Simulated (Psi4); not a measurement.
H₄NSi, charge -1, singlet, geometry from GFN2-xTB (a state made from the parent by changing its charge) (a gas-phase anion, which may not be bound at this level). Base run: TPSS/3-21G (Psi4 1.11).

Psi4 was given this input:
```
memory 2 GB

molecule mol {
-1 1
N     1.060816   -0.446749   -0.278868
Si   -0.432845    0.146065    0.084595
H     1.844198    0.031176    0.166232
H    -0.949830    0.136331    1.526224
H    -1.448068   -0.671379   -0.651863
H    -0.812176    1.586205   -0.272849
}

set {
  basis 3-21g
  reference rks
}

energy('tpss')
print_variables()
```

Variants of this job, named by their change:

| change | ΔE vs base (eV) | <S^2> | SCF cycles | outcome |
|---|---|---|---|---|
| base | 0.00 | 0.000 | 9 | converged |
| reference = unrestricted | 0.00 | 0.000 | 9 | converged |
| charge = -2; multiplicity = 2 | 9.61 | 0.752 | 10 | converged |
| charge = 0; multiplicity = 2 | 1.29 | 0.754 | 10 | converged |
| charge = 1; multiplicity = 1 | - | - | - | not converged |
| charge = -1; multiplicity = 5 | 11.75 | 6.007 | 12 | converged |
| charge = 0; multiplicity = 4 | 7.73 | 3.760 | 11 | converged |
| charge = -1; multiplicity = 3 | 4.35 | 2.003 | 10 | converged |

Open shells are given as the SCF converged; they aren't shown to be the lowest states, and a large step between rows can be another state.

All states are at the same geometry, so the differences are vertical. Another spin state of an ion may lie lower. Anions depend strongly on diffuse functions, and one that lies above the neutral species isn't bound at this level. A row whose <S^2> is well above S(S+1) is a mixture of spin states.
